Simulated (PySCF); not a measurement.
PySCF input file for Al2(mu-F)2(F)4 (Al2F6), SMILES [F][Al]([F])[F].[F][Al]([F])[F] (of the two monomers; the molecule is their bridged dimer), neutral, multiplicity 1, PBE/def2-TZVP. Geometry: B3LYP-D3(BJ)/def2-SVP. The isomer is the one that the SMILES or the coordinates give; other isomers of the formula were not compared.

```python
import numpy as np
from pyscf import gto, scf, dft, lo
from pyscf.data import radii
from pyscf.prop.polarizability import rks as pol

mol = gto.M(
    atom='''
    Al   -0.00000000    0.00000000    1.38962324
    Al    0.00000000   -0.00000000   -1.38962324
    F    -1.17259351   -0.00000001   -0.00000000
    F     0.00000000   -1.45545340    2.15799635
    F    -0.00000000    1.45545340    2.15799634
    F     1.17259351    0.00000001    0.00000000
    F     0.00000000   -1.45545340   -2.15799634
    F    -0.00000000    1.45545340   -2.15799635
    ''',
    basis='def2-TZVP',
    charge=0,
    spin=0,
    symmetry=True,
    max_memory=1600,
    verbose=4,
)
mf = dft.RKS(mol, xc='pbe').density_fit(auxbasis='def2-universal-jkfit')
mf.grids.level = 3
mf.conv_tol = 1e-10
mf.max_cycle = 100
mf.kernel()
mf.analyze()

# [left out here: the lines that compute and print the populations, bond orders and multipoles]
```

Output:

```
PySCF version 2.14.0

[INPUT] verbose = 4
[INPUT] num. atoms = 8
[INPUT] num. electrons = 80
[INPUT] charge = 0
[INPUT] spin (= nelec alpha-beta = 2S) = 0
[INPUT] symmetry True subgroup None
[INPUT] Mole.unit = angstrom
[INPUT] Symbol           X                Y                Z      unit          X                Y                Z       unit  Magmom
[INPUT]  1 Al     0.000000000000   0.000000000000   1.389623240000 AA    0.000000000000   0.000000000000   2.626007339931 Bohr   0.0
[INPUT]  2 Al     0.000000000000   0.000000000000  -1.389623240000 AA    0.000000000000   0.000000000000  -2.626007339931 Bohr   0.0
[INPUT]  3 F     -1.172593510000  -0.000000010000   0.000000000000 AA   -2.215880589342  -0.000000018897   0.000000000000 Bohr   0.0
[INPUT]  4 F      0.000000000000  -1.455453400000   2.157996350000 AA    0.000000000000  -2.750408313067   4.078022079311 Bohr   0.0
[INPUT]  5 F      0.000000000000   1.455453400000   2.157996340000 AA    0.000000000000   2.750408313067   4.078022060414 Bohr   0.0
[INPUT]  6 F      1.172593510000   0.000000010000   0.000000000000 AA    2.215880589342   0.000000018897   0.000000000000 Bohr   0.0
[INPUT]  7 F      0.000000000000  -1.455453400000  -2.157996340000 AA    0.000000000000  -2.750408313067  -4.078022060414 Bohr   0.0
[INPUT]  8 F      0.000000000000   1.455453400000  -2.157996350000 AA    0.000000000000   2.750408313067  -4.078022079311 Bohr   0.0

nuclear repulsion = 587.612914501074
point group symmetry = D2h
symmetry origin: [0.0000000e+00 0.0000000e+00 8.8817842e-17]
symmetry axis x: [ 1.00000000e+00 -4.09752215e-09 -5.55893955e-18]
symmetry axis y: [-4.09752215e-09 -1.00000000e+00 -1.85019041e-09]
symmetry axis z: [-2.02225663e-18 -1.85019041e-09  1.00000000e+00]
num. orbitals of irrep Ag = 51
num. orbitals of irrep B1g = 20
num. orbitals of irrep B2g = 26
num. orbitals of irrep B3g = 33
num. orbitals of irrep Au = 16
num. orbitals of irrep B1u = 44
num. orbitals of irrep B2u = 37
num. orbitals of irrep B3u = 33
number of shells = 92
number of NR pGTOs = 402
number of NR cGTOs = 260
basis = def2-TZVP
ecp = {}


[settings echo left out]
init E= -1084.25641008515
HOMO (B2u) = -0.476142475734269  LUMO (Ag) = -0.103629193528398  gap/eV = 10.13660
cycle= 1 E= -1083.5758600761  delta_E= 0.681  |g|= 1.45  |ddm|= 2.94
HOMO (B2u) = -0.207799845226142  LUMO (Ag) = -0.0558515668387898  gap/eV = 4.13472
cycle= 2 E= -1082.27672815353  delta_E=  1.3  |g|= 3.27  |ddm|= 2.21
HOMO (B2u) = -0.370814585568474  LUMO (Ag) = -0.0797843118871526  gap/eV = 7.91934
cycle= 3 E= -1083.88329036684  delta_E= -1.61  |g|= 0.295  |ddm|=  1.6
HOMO (B2u) = -0.360730435844637  LUMO (Ag) = -0.0840759990227724  gap/eV = 7.52815
cycle= 4 E= -1083.8944525986  delta_E= -0.0112  |g|= 0.122  |ddm|= 0.165
HOMO (B2u) = -0.361759774180446  LUMO (Ag) = -0.0841280270220821  gap/eV = 7.55474
cycle= 5 E= -1083.89639709155  delta_E= -0.00194  |g|= 0.0165  |ddm|= 0.043
HOMO (B2u) = -0.362090433175375  LUMO (Ag) = -0.0836356999041854  gap/eV = 7.57714
cycle= 6 E= -1083.89643609966  delta_E= -3.9e-05  |g|= 0.00372  |ddm|= 0.00844
HOMO (B2u) = -0.362388583873628  LUMO (Ag) = -0.0836765278921874  gap/eV = 7.58414
cycle= 7 E= -1083.8964382462  delta_E= -2.15e-06  |g|= 0.000252  |ddm|= 0.00188
HOMO (B2u) = -0.362387291885231  LUMO (Ag) = -0.0836782500259901  gap/eV = 7.58406
cycle= 8 E= -1083.89643825571  delta_E= -9.52e-09  |g|= 3.59e-05  |ddm|= 0.00012
HOMO (B2u) = -0.362387908756546  LUMO (Ag) = -0.0836799906660701  gap/eV = 7.58403
cycle= 9 E= -1083.8964382559  delta_E= -1.84e-10  |g|= 3.64e-06  |ddm|= 2.2e-05
HOMO (B2u) = -0.362387545091525  LUMO (Ag) = -0.0836794343006559  gap/eV = 7.58403
cycle= 10 E= -1083.8964382559  delta_E= -1.59e-12  |g|= 1e-06  |ddm|= 5.2e-06
HOMO (B2u) = -0.362387660190394  LUMO (Ag) = -0.0836795740075118  gap/eV = 7.58403
Extra cycle  E= -1083.8964382559  delta_E= -1.59e-12  |g|= 9.14e-07  |ddm|= 1.82e-06
converged SCF energy = -1083.8964382559
**** SCF Summaries ****
Total Energy =                       -1083.896438255901558
Nuclear Repulsion Energy =             587.612914501073647
One-electron Energy =                -2683.195614250429117
Two-electron Energy =                 1011.686261493453799
Two-electron Coulomb Energy =         1111.333479128070394
DFT Exchange-Correlation Energy =      -99.647217634616624
HOMO-LUMO gap [eV] =                     7.584033320017823
Wave-function symmetry = Ag
occupancy for each irrep:     Ag  B1g  B2g  B3g   Au  B1u  B2u  B3u
                              10    2    3    5    1    8    6    5
**** MO energy ****
MO #1 (B1u #1), energy= -55.4545433676028 occ= 2
MO #2 (Ag #1), energy= -55.454541683297 occ= 2
MO #3 (Ag #2), energy= -24.3328768496343 occ= 2
MO #4 (B3u #1), energy= -24.3328764950935 occ= 2
MO #5 (B1u #2), energy= -24.2493227326137 occ= 2
MO #6 (Ag #3), energy= -24.2493126027568 occ= 2
MO #7 (B3g #1), energy= -24.2493110130784 occ= 2
MO #8 (B2u #1), energy= -24.2493075293844 occ= 2
[...]
pop of  1 Al 4f+3         0.00073
pop of  2 F 1s            1.99995
pop of  2 F 2s            1.80442
pop of  2 F 3s            0.00164
pop of  2 F 4s            0.00009
pop of  2 F 5s            0.00005
pop of  2 F 2px           1.89771
pop of  2 F 2py           1.92892
pop of  2 F 2pz           1.80152
pop of  2 F 3px           0.00113
pop of  2 F 3py           0.00126
pop of  2 F 3pz           0.00089
pop of  2 F 4px           0.00058
pop of  2 F 4py           0.00017
pop of  2 F 4pz           0.00073
pop of  2 F 3dxy          0.00118
pop of  2 F 3dyz          0.00013
pop of  2 F 3dz^2         0.00034
pop of  2 F 3dxz          0.00221
pop of  2 F 3dx2-y2       0.00166
pop of  2 F 4dxy          0.00020
pop of  2 F 4dyz          0.00005
pop of  2 F 4dz^2         0.00006
pop of  2 F 4dxz          0.00047
pop of  2 F 4dx2-y2       0.00036
pop of  2 F 4f-3          0.00001
pop of  2 F 4f-2          0.00000
pop of  2 F 4f-1          0.00002
pop of  2 F 4f+0          0.00002
pop of  2 F 4f+1          0.00004
pop of  2 F 4f+2          0.00002
pop of  2 F 4f+3          0.00002
pop of  3 F 1s            1.99995
pop of  3 F 2s            1.83302
pop of  3 F 3s            0.00150
pop of  3 F 4s            0.00026
pop of  3 F 5s            0.00004
pop of  3 F 2px           1.90358
pop of  3 F 2py           1.85483
pop of  3 F 2pz           1.89492
pop of  3 F 3px           0.00147
pop of  3 F 3py           0.00072
pop of  3 F 3pz           0.00107
pop of  3 F 4px           0.00010
pop of  3 F 4py           0.00074
pop of  3 F 4pz           0.00030
pop of  3 F 3dxy          0.00134
pop of  3 F 3dyz          0.00257
pop of  3 F 3dz^2         0.00097
pop of  3 F 3dxz          0.00041
pop of  3 F 3dx2-y2       0.00211
pop of  3 F 4dxy          0.00023
pop of  3 F 4dyz          0.00049
pop of  3 F 4dz^2         0.00016
pop of  3 F 4dxz          0.00008
pop of  3 F 4dx2-y2       0.00041
pop of  3 F 4f-3          0.00003
pop of  3 F 4f-2          0.00002
pop of  3 F 4f-1          0.00004
pop of  3 F 4f+0          0.00002
pop of  3 F 4f+1          0.00000
pop of  3 F 4f+2          0.00005
pop of  3 F 4f+3          0.00002
pop of  4 F 1s            1.99995
pop of  4 F 2s            1.83302
pop of  4 F 3s            0.00150
pop of  4 F 4s            0.00026
pop of  4 F 5s            0.00004
pop of  4 F 2px           1.90358
pop of  4 F 2py           1.85483
pop of  4 F 2pz           1.89492
pop of  4 F 3px           0.00147
pop of  4 F 3py           0.00072
pop of  4 F 3pz           0.00107
pop of  4 F 4px           0.00010
pop of  4 F 4py           0.00074
pop of  4 F 4pz           0.00030
pop of  4 F 3dxy          0.00134
pop of  4 F 3dyz          0.00257
pop of  4 F 3dz^2         0.00097
pop of  4 F 3dxz          0.00041
pop of  4 F 3dx2-y2       0.00211
pop of  4 F 4dxy          0.00023
pop of  4 F 4dyz          0.00049
pop of  4 F 4dz^2         0.00016
pop of  4 F 4dxz          0.00008
pop of  4 F 4dx2-y2       0.00041
pop of  4 F 4f-3          0.00003
pop of  4 F 4f-2          0.00002
pop of  4 F 4f-1          0.00004
pop of  4 F 4f+0          0.00002
pop of  4 F 4f+1          0.00000
pop of  4 F 4f+2          0.00005
pop of  4 F 4f+3          0.00002
pop of  5 F 1s            1.99995
pop of  5 F 2s            1.80442
pop of  5 F 3s            0.00164
pop of  5 F 4s            0.00009
pop of  5 F 5s            0.00005
pop of  5 F 2px           1.89771
pop of  5 F 2py           1.92892
pop of  5 F 2pz           1.80152
pop of  5 F 3px           0.00113
pop of  5 F 3py           0.00126
pop of  5 F 3pz           0.00089
pop of  5 F 4px           0.00058
pop of  5 F 4py           0.00017
pop of  5 F 4pz           0.00073
pop of  5 F 3dxy          0.00118
pop of  5 F 3dyz          0.00013
pop of  5 F 3dz^2         0.00034
pop of  5 F 3dxz          0.00221
pop of  5 F 3dx2-y2       0.00166
pop of  5 F 4dxy          0.00020
pop of  5 F 4dyz          0.00005
pop of  5 F 4dz^2         0.00006
pop of  5 F 4dxz          0.00047
pop of  5 F 4dx2-y2       0.00036
pop of  5 F 4f-3          0.00001
pop of  5 F 4f-2          0.00000
pop of  5 F 4f-1          0.00002
pop of  5 F 4f+0          0.00002
pop of  5 F 4f+1          0.00004
pop of  5 F 4f+2          0.00002
pop of  5 F 4f+3          0.00002
pop of  6 F 1s            1.99995
pop of  6 F 2s            1.83302
pop of  6 F 3s            0.00150
pop of  6 F 4s            0.00026
pop of  6 F 5s            0.00004
pop of  6 F 2px           1.90358
pop of  6 F 2py           1.85483
pop of  6 F 2pz           1.89492
pop of  6 F 3px           0.00147
pop of  6 F 3py           0.00072
pop of  6 F 3pz           0.00107
pop of  6 F 4px           0.00010
pop of  6 F 4py           0.00074
pop of  6 F 4pz           0.00030
pop of  6 F 3dxy          0.00134
pop of  6 F 3dyz          0.00257
pop of  6 F 3dz^2         0.00097
pop of  6 F 3dxz          0.00041
pop of  6 F 3dx2-y2       0.00211
pop of  6 F 4dxy          0.00023
pop of  6 F 4dyz          0.00049
pop of  6 F 4dz^2         0.00016
pop of  6 F 4dxz          0.00008
pop of  6 F 4dx2-y2       0.00041
pop of  6 F 4f-3          0.00003
pop of  6 F 4f-2          0.00002
pop of  6 F 4f-1          0.00004
pop of  6 F 4f+0          0.00002
pop of  6 F 4f+1          0.00000
pop of  6 F 4f+2          0.00005
pop of  6 F 4f+3          0.00002
pop of  7 F 1s            1.99995
pop of  7 F 2s            1.83302
pop of  7 F 3s            0.00150
pop of  7 F 4s            0.00026
pop of  7 F 5s            0.00004
pop of  7 F 2px           1.90358
pop of  7 F 2py           1.85483
pop of  7 F 2pz           1.89492
pop of  7 F 3px           0.00147
pop of  7 F 3py           0.00072
pop of  7 F 3pz           0.00107
pop of  7 F 4px           0.00010
pop of  7 F 4py           0.00074
pop of  7 F 4pz           0.00030
pop of  7 F 3dxy          0.00134
pop of  7 F 3dyz          0.00257
pop of  7 F 3dz^2         0.00097
pop of  7 F 3dxz          0.00041
pop of  7 F 3dx2-y2       0.00211
pop of  7 F 4dxy          0.00023
pop of  7 F 4dyz          0.00049
pop of  7 F 4dz^2         0.00016
pop of  7 F 4dxz          0.00008
pop of  7 F 4dx2-y2       0.00041
pop of  7 F 4f-3          0.00003
pop of  7 F 4f-2          0.00002
pop of  7 F 4f-1          0.00004
pop of  7 F 4f+0          0.00002
pop of  7 F 4f+1          0.00000
pop of  7 F 4f+2          0.00005
pop of  7 F 4f+3          0.00002
 [note: PySCF takes these on meta-Lowdin orbitals]
 ** Mulliken atomic charges  **
charge of    0Al =      1.44875
charge of    1Al =      1.44875
charge of    2F =     -0.44585
charge of    3F =     -0.50145
charge of    4F =     -0.50145
charge of    5F =     -0.44585
charge of    6F =     -0.50145
charge of    7F =     -0.50145
Dipole moment(X, Y, Z, Debye):  0.00000, -0.00000, -0.00000
Mulliken charges [ 0.7734  0.7734 -0.2082 -0.2826 -0.2826 -0.2082 -0.2826 -0.2826] spin [0. 0. 0. 0. 0. 0. 0. 0.]
lowdin charges [-0.2884 -0.2884  0.2347  0.0268  0.0268  0.2347  0.0268  0.0268] spin [0. 0. 0. 0. 0. 0. 0. 0.]
meta_lowdin charges [ 1.4488  1.4488 -0.4458 -0.5015 -0.5015 -0.4458 -0.5015 -0.5015] spin [0. 0. 0. 0. 0. 0. 0. 0.]
IAO charges [ 1.5595  1.5595 -0.4829 -0.5383 -0.5383 -0.4829 -0.5383 -0.5383] spin [0. 0. 0. 0. 0. 0. 0. 0.]
bond order Al1-Al2: Mayer 0.045, Wiberg (Lowdin) 0.223
bond order Al1-F3: Mayer 0.635, Wiberg (Lowdin) 1.029
bond order Al2-F3: Mayer 0.635, Wiberg (Lowdin) 1.029
bond order Al1-F4: Mayer 1.206, Wiberg (Lowdin) 1.751
bond order Al1-F5: Mayer 1.206, Wiberg (Lowdin) 1.751
bond order Al1-F6: Mayer 0.635, Wiberg (Lowdin) 1.029
bond order Al2-F6: Mayer 0.635, Wiberg (Lowdin) 1.029
bond order Al2-F7: Mayer 1.206, Wiberg (Lowdin) 1.751
bond order Al2-F8: Mayer 1.206, Wiberg (Lowdin) 1.751
dipole / D [ 0. -0. -0.] traceless quadrupole (Buckingham) / D A [[12.1912 -0.      0.    ]
 [-0.     -7.7068  0.    ]
 [ 0.      0.     -4.4844]]
ESP charges [ 1.1546  1.1546 -0.3332 -0.4107 -0.4107 -0.3332 -0.4107 -0.4107]
Isotropic polarizability 38.9151090552
Polarizability anisotropy 7.95324766764
```

Self-consistency was reached.
